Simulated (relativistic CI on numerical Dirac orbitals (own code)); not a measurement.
## Calculated levels, Cf XI

These numbers are calculated, not measured: Dirac-Coulomb-Breit CI, KLI orbitals optimised for each configuration, model QED (radiative potential, 1s self-energy scaled to tabulated hydrogen-like ionisation energies), unscaled Slater integrals (own radial code, finite nucleus).

CI space (outside the closed core [Xe] 4f14 5d10 6s2): 5f6 6p2, 5f7 7s. The list is cut by size and lacks configurations that can hold low levels.

| No. | Configuration | Term | J | E (cm⁻¹) | % | Next component (%) | jj configuration (%) |
| --- | --- | --- | --- | --- | --- | --- | --- |
| 41 | 5f6 6p2 | 5I | 8 | 66187.3 | 23 | 13 3K | 5f5/2^3 5f7/2^3 6p1/2^2 (49) |
| 42 | 5f6 6p2 | 5H | 3 | 66606.1 | 18 | 14 5G | 5f5/2^3 5f7/2^3 6p1/2^2 (50) |
| 43 | 5f6 6p2 | 5G | 2 | 66624.4 | 14 | 10 3F | 5f5/2^4 5f7/2^2 6p1/2^2 (54) |
| 44 | 5f6 6p2 | 3O | 10 | 68112.2 | 23 | 15 5Q | 5f5/2^3 5f7/2^3 6p1/2^2 (75) |
| 45 | 5f6 6p2 | 5H | 5 | 68281.8 | 19 | 13 5I | 5f5/2^3 5f7/2^3 6p1/2^2 (66) |
| 46 | 5f6 6p2 | 5D | 3 | 69341.2 | 11 | 10 5F | 5f5/2^4 5f7/2^2 6p1/2^2 (47) |
| 47 | 5f6 6p2 | 5H | 4 | 70030.9 | 14 | 9 7I | 5f5/2^3 5f7/2^3 6p1/2^2 (48) |
| 48 | 5f6 6p2 | 5G | 6 | 70749.5 | 16 | 10 5H | 5f5/2^3 5f7/2^3 6p1/2^2 (67) |
| 49 | 5f6 6p2 | 3K | 6 | 71061.1 | 12 | 10 5L | 5f5/2^3 5f7/2^3 6p1/2^2 (33) |
| 50 | 5f6 6p2 | 5F | 5 | 71262.7 | 15 | 10 5G | 5f5/2^3 5f7/2^3 6p1/2^2 (51) |
| 51 | 5f6 6p2 | 5D | 1 | 71767.2 | 33 | 19 3P | 5f5/2^3 5f7/2^3 6p1/2^2 (63) |
| 52 | 5f6 6p2 | 3N | 9 | 72837.3 | 22 | 13 5O | 5f5/2^3 5f7/2^3 6p1/2^2 (46) |
| 53 | 5f6 6p2 | 3M | 8 | 73588.6 | 21 | 13 5N | 5f5/2^3 5f7/2^3 6p1/2^2 (69) |
| 54 | 5f6 6p2 | 5P | 1 | 73655.6 | 21 | 18 7D | 5f5/2^3 5f7/2^3 6p1/2^2 (80) |
| 55 | 5f6 6p2 | 5I | 7 | 73787.3 | 17 | 15 5K | 5f5/2^3 5f7/2^3 6p1/2^2 (71) |
| 56 | 5f6 6p2 | 3I | 5 | 74601.9 | 12 | 12 5G | 5f5/2^3 5f7/2^3 6p1/2^2 (69) |
| 57 | 5f6 6p2 | 5D | 4 | 75022.2 | 22 | 13 3F | 5f5/2^3 5f7/2^3 6p1/2^2 (44) |
| 58 | 5f6 6p2 | 3O | 11 | 75828.7 | 23 | 18 3N | 5f5/2^3 5f7/2^3 6p1/2^2 (97) |
| 59 | 5f6 6p2 | 5H | 3 | 76199.6 | 16 | 12 3G | 5f5/2^3 5f7/2^3 6p1/2^2 (47) |
| 60 | 5f6 6p2 | 5H | 7 | 76612.6 | 18 | 15 3I | 5f5/2^3 5f7/2^3 6p1/2^2 (49) |
| 61 | 5f6 6p2 | 5K | 9 | 76896.9 | 25 | 14 7I | 5f5/2^3 5f7/2^3 6p1/2^2 (86) |
| 62 | 5f6 6p2 | 5G | 4 | 77654.7 | 13 | 11 3H | 5f5/2^3 5f7/2^3 6p1/2^2 (45) |
| 63 | 5f6 6p2 | 3O | 12 | 78518.9 | 32 | 16 5N | 5f5/2^3 5f7/2^3 6p1/2^2 (94) |
| 64 | 5f6 6p2 | 3H | 4 | 79085.7 | 20 | 19 5I | 5f5/2^3 5f7/2^3 6p1/2^2 (40) |
| 65 | 5f6 6p2 | 5D | 2 | 79348.3 | 13 | 12 5G | 5f5/2^3 5f7/2^3 6p1/2^2 (45) |
| 66 | 5f6 6p2 | 3K | 6 | 79844.9 | 20 | 12 5L | 5f5/2^3 5f7/2^3 6p1/2^2 (57) |
| 67 | 5f6 6p2 | 3K | 7 | 80007.3 | 16 | 12 3I | 5f5/2^3 5f7/2^3 6p1/2^2 (61) |
| 68 | 5f6 6p2 | 5D | 0 | 80069.0 | 40 | 30 7F | 5f5/2^2 5f7/2^4 6p1/2^2 (47) |
| 69 | 5f6 6p2 | 3I | 5 | 80336.5 | 16 | 13 5K | 5f5/2^3 5f7/2^3 6p1/2^2 (46) |
| 70 | 5f6 6p2 | 5G | 3 | 80605.5 | 20 | 18 5H | 5f5/2^3 5f7/2^3 6p1/2^2 (82) |
| 71 | 5f6 6p2 | 3M | 8 | 80974.9 | 26 | 17 5N | 5f5/2^3 5f7/2^3 6p1/2^2 (77) |
| 72 | 5f6 6p2 | 3K | 6 | 81487.0 | 17 | 11 3I | 5f5/2^3 5f7/2^3 6p1/2^2 (71) |
| 73 | 5f6 6p2 | 3H | 5 | 81870.5 | 13 | 11 3I | 5f5/2^3 5f7/2^3 6p1/2^2 (55) |
| 74 | 5f6 6p2 | 3H | 4 | 82064.4 | 18 | 14 5I | 5f5/2^3 5f7/2^3 6p1/2^2 (56) |
| 75 | 5f6 6p2 | 5D | 2 | 82361.1 | 14 | 12 5F | 5f5/2^3 5f7/2^3 6p1/2^2 (54) |
| 76 | 5f6 6p2 | 3F | 3 | 82877.6 | 13 | 12 3D | 5f5/2^3 5f7/2^3 6p1/2^2 (37) |
| 77 | 5f6 6p2 | 3N | 10 | 83048.2 | 23 | 18 3M | 5f5/2^3 5f7/2^3 6p1/2^2 (92) |
| 78 | 5f6 6p2 | 3L | 7 | 83715.8 | 15 | 13 3K | 5f5/2^3 5f7/2^3 6p1/2^2 (54) |
| 79 | 5f6 6p2 | 3H | 4 | 83982.3 | 16 | 11 5I | 5f5/2^2 5f7/2^4 6p1/2^2 (47) |
| 80 | 5f6 6p2 | 3G | 5 | 84591.9 | 19 | 14 5F | 5f5/2^4 5f7/2^2 6p1/2^2 (45) |
| 81 | 5f6 6p2 | 3K | 8 | 84915.6 | 19 | 16 5I | 5f5/2^3 5f7/2^3 6p1/2^2 (51) |
| 82 | 5f6 6p2 | 3F | 2 | 84972.8 | 18 | 15 5G | 5f5/2^3 5f7/2^3 6p1/2^2 (34) |
| 83 | 5f6 6p2 | 3I | 6 | 84989.7 | 15 | 14 3H | 5f5/2^3 5f7/2^3 6p1/2^2 (49) |
| 84 | 5f6 6p2 | 5P | 3 | 85494.9 | 13 | 11 3D | 5f5/2^3 5f7/2^3 6p1/2^2 (59) |
| 85 | 5f6 6p2 | 3M | 9 | 85786.6 | 24 | 13 5M | 5f5/2^3 5f7/2^3 6p1/2^2 (74) |

Energies count from the lowest computed level. Filled j subshells are mostly left out of the jj labels.

The mean weight of the leading LS term, summed over parents, in these 45 levels is 19 %, and that of the leading jj configuration (from the same eigenvectors) 58 %, so jj coupling describes them better and the LS labels are nominal.

At this charge energies of transitions that change n are usually good to better than 1 %, and those within a shell (Δn = 0) to a few per cent. Terms inside the open d or f shell come out 10 to 20 % too wide with unscaled integrals. Levels and lines within the n = 5 or 6 shells can be off by up to 10 % or somewhat more, and those that change n by about 2 %, since core polarisation is missing.

LS names give the leading component of a level, which can be under half, so a name can repeat, a term be missing and a line seem to break the LS rules.

The calculation behind this took 11 s of wall time on one thread (processor not recorded).
